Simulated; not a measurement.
`C#CSB[SiH2]C` + `NCS` → `C[SiH2]BS` + `C#CSCN`  (formal exchange of groups at a B–S bond)

Gas-phase electronic energies from the program, PBE0-D4/def2-TZVP geometries. CBS: MP2 limit from def2 TZ/QZ plus the TZ coupled-cluster correction, frozen cores. Functionals use def2-TZVPP. HSE06 is defined as in plane-wave codes. Each species was taken in one conformer, which may not be the lowest.

`C#CSB[SiH2]C`:

```xyz
13

C     1.606   -0.178   -1.286
C     0.838    0.568   -1.926
S    -0.224    1.790   -1.719
B     0.908    1.084   -0.218
Si   -0.236    0.143    1.151
C    -1.473   -1.038    0.376
H     2.329   -0.945   -1.111
H     1.752    1.898    0.011
H    -0.960    1.147    1.987
H     0.645   -0.621    2.087
H    -2.156   -0.505   -0.288
H    -2.065   -1.536    1.147
H    -0.965   -1.808   -0.209
```

`NCS`:

Z-matrix (Å, degrees):
```
C
S 1 1.811
N 1 1.444 2 112.7
H 1 1.097 2 107.3 3 -128.3
H 1 1.092 2 104.7 3 117.9
H 2 1.342 1 96.7 3 83.9
H 3 1.012 1 111.0 2 -65.0
H 3 1.014 1 110.4 2 175.5
```

`C[SiH2]BS`:

Cartesian coordinates in Å:
```
C 1.206 -0.808 1.030
Si 0.425 -0.121 -0.534
B -1.015 1.221 -0.141
S -2.658 1.106 -0.770
H 0.462 -1.319 1.645
H 1.995 -1.522 0.787
H 1.644 -0.004 1.626
H -0.137 -1.239 -1.351
H 1.478 0.539 -1.363
H -0.841 2.185 0.546
H -2.558 -0.037 -1.475
```

`C#CSCN`:

Cartesian coordinates in Å:
```
C 2.378 -0.246 0.549
C 1.515 -0.449 -0.269
S 0.320 -0.703 -1.410
C -1.171 -0.381 -0.332
N -1.261 0.893 0.277
H 3.151 -0.088 1.263
H -2.003 -0.549 -1.018
H -1.171 -1.166 0.424
H -0.494 1.049 0.920
H -1.263 1.641 -0.403
```

```tsv
level	ΔE (kJ/mol)	difference from CCSD(T)/CBS
revPBE-D4	-54.8	10.5
HSE06-D4	-58.4	6.9
BHLYP-D4	-90.2	-24.9
CAM-B3LYP-D4	-84.0	-18.7
ωB97X-V	-69.5	-4.2
B2PLYP	-79.0	-13.7
PBE0	-62.7	2.6
r2SCANh	-64.5	0.8
HSE06	-62.7	2.6
RPA@PBE/def2-TZVPP	-62.4	2.9
MP2/def2-SVP	-51.9	13.4
MP2/def2-TZVPP	-46.6	18.7
HF/def2-QZVPP	-126.4	-61.1
MP2/def2-QZVPP	-44.8	20.5
HF/CBS(def2)	-126.1	-60.8
CCSD/CBS(def2)	-75.9	-10.6
CCSD(T)/CBS	-65.3	0
```

Problem. What do rigid-rotor, harmonic-oscillator terms from PBE0-D4/def2-TZVP frequencies (298.15 K, 1 bar) make of the CCSD(T)/CBS value? (Estimate.)

Solution. The program gave: ΔZPE = +1.5 kJ/mol, ΔH = -63.8 kJ/mol, ΔS = 11 J/(mol·K), ΔG = -67.0 kJ/mol. Modes under 50 cm⁻¹ make the entropy rough.

Largest T1 diagnostic among the species: 0.014.

Leaving LDA and LC-ωPBE aside and taking each functional with its dispersion term where it has one, the values spread over 35.4 kJ/mol, from BHLYP-D4 to revPBE-D4. LDA lies +19.7 kJ/mol from PBE without D4. In def2-TZVPP, CCSD(T) changes the Hartree–Fock value by +60.9 kJ/mol (the triples alone add +10.6 kJ/mol) and MP2 changes it by +81.6 kJ/mol.

CCSD(T)/CBS has its own doubt, a few kJ/mol and more with outer-core shells, so smaller differences from it don't rank the levels.

Wall times of runs on species here (8 to 13 atoms): revPBE-D4/def2-TZVPP single point (4 runs), 1.3 to 3.7 s each; PBE-D4/def2-TZVPP single point (4 runs), 1.6 to 4.6 s each; CAM-B3LYP-D4/def2-TZVPP single point (4 runs), 1.9 to 6.5 s each; B3LYP-D4/def2-TZVPP single point (4 runs), 2.4 to 9 s each; PBE0-D4/def2-TZVP relaxation (4 runs), 16 to 74 s each; CCSD(T)/def2-TZVPP single point (4 runs), 24 s to 9.4 min each. They ran on 2 to 4 threads of various AMD EPYC, Arm Neoverse and Intel Xeon processors (where recorded). Some hosts were shared, and the program was a development build.
